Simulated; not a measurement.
Reaction (cleavage of the Si–B bond): `CO[SiH2]BO` + `F[SiH](F)S` → `CO[SiH2]S[SiH](F)F` + `BO`

Gas-phase electronic energies from the program, PBE0-D4/def2-TZVP geometries. CCSD(T)/CBS is the MP2 limit (def2-TZVPP, def2-QZVPP) plus CCSD(T) − MP2 in def2-TZVPP, frozen cores. This one scheme is used for every species. Functionals use def2-TZVPP. B3LYP here is the variant with VWN-RPA as its local correlation; programs differ in this. Each species was taken in one conformer, which may not be the lowest.

`CO[SiH2]BO`:

```xyz
12

C     1.471    1.372    0.146
O     0.548    0.325    0.336
Si   -0.613   -0.098   -0.776
B    -1.494   -1.633    0.211
O    -0.970   -1.911    1.421
H     2.110    1.436    1.028
H     0.959    2.333    0.016
H     2.103    1.191   -0.730
H    -1.498    1.074   -1.059
H     0.032   -0.458   -2.076
H    -2.414   -2.311   -0.152
H    -0.235   -1.320    1.636
```

`F[SiH](F)S`:

```xyz
6

F     0.030    1.497   -0.807
Si   -0.376    0.039   -0.337
F     0.299   -0.940   -1.385
S     0.297   -0.351    1.618
H    -1.837   -0.111   -0.389
H     1.587   -0.133    1.300
```

`CO[SiH2]S[SiH](F)F`:

```xyz
13

C     1.405    0.824    1.079
O     1.061   -0.053    0.025
Si    0.307   -1.495    0.198
S    -1.181   -1.618   -1.335
Si   -1.601    0.447   -1.387
F    -1.825    1.024    0.076
F    -2.974    0.604   -2.164
H     0.696    0.754    1.909
H     1.390    1.844    0.693
H     2.410    0.601    1.447
H     1.215   -2.644   -0.026
H    -0.303   -1.567    1.550
H    -0.599    1.279   -2.065
```

`BO`:

Z-matrix (Å, degrees):
```
B
O 1 1.348
H 1 1.196 2 116.8
H 1 1.202 2 120.7 3 -180.0
H 2 0.961 1 113.5 3 180.0
```

Is it downhill or uphill in electronic energy at CCSD(T)/CBS, and by how much? (Best estimate.)

Computed: Downhill: ΔE = -92.8 kJ/mol.

What do these levels give: r2SCAN-D4, PBE0-D4, B3LYP-D4, ωB97X-V, ωB97M-V, B2PLYP, r2SCAN, B3LYP, MP2/def2-TZVPP, SCS-MP2/def2-TZVPP, CCSD/def2-TZVPP, HF/CBS(def2)? (Best estimate.)

Computed: r2SCAN-D4 -91.0, PBE0-D4 -88.2, B3LYP-D4 -91.6, ωB97X-V -89.4, ωB97M-V -94.3, B2PLYP -88.3, r2SCAN -89.0, B3LYP -80.2, MP2/def2-TZVPP -100.6, SCS-MP2/def2-TZVPP -96.6, CCSD/def2-TZVPP -88.5, HF/CBS(def2) -95.9 kJ/mol.

Largest T1 diagnostic among the species: 0.014.

The D4 term adds −11.4 kJ/mol with B3LYP and −6.5 kJ/mol with PBE0; it sums over pairs of atoms, weighted by their polarisabilities, and B3LYP, whose exchange is more repulsive, gets the larger term. From PBE to PBE0 (25 % exact exchange), in def2-TZVPP and without D4, ΔE moves by −6.9 kJ/mol.

Wall times of runs on species here (5 to 13 atoms): PBE0-D4/def2-TZVPP single point (4 runs), 0.65 to 3.3 s each on 2 to 4 threads, plus one NVIDIA H100 GPU for one of the runs; B97M-V/def2-TZVPP single point (2 runs), 2.5 to 6 s each on 2 threads; CCSD(T)/def2-TZVPP single point (4 runs), 2.5 s to 3.2 min each on 2 to 4 threads, plus one NVIDIA H100 GPU for one of the runs; PBE0-D4/def2-TZVP vibrational analysis (2 runs), 13 to 78 s each on 2 threads. They ran on AMD EPYC 7R13 or Arm Neoverse V1 (where recorded). Some hosts and some GPUs were shared, so the times are rough. The program was a development build.
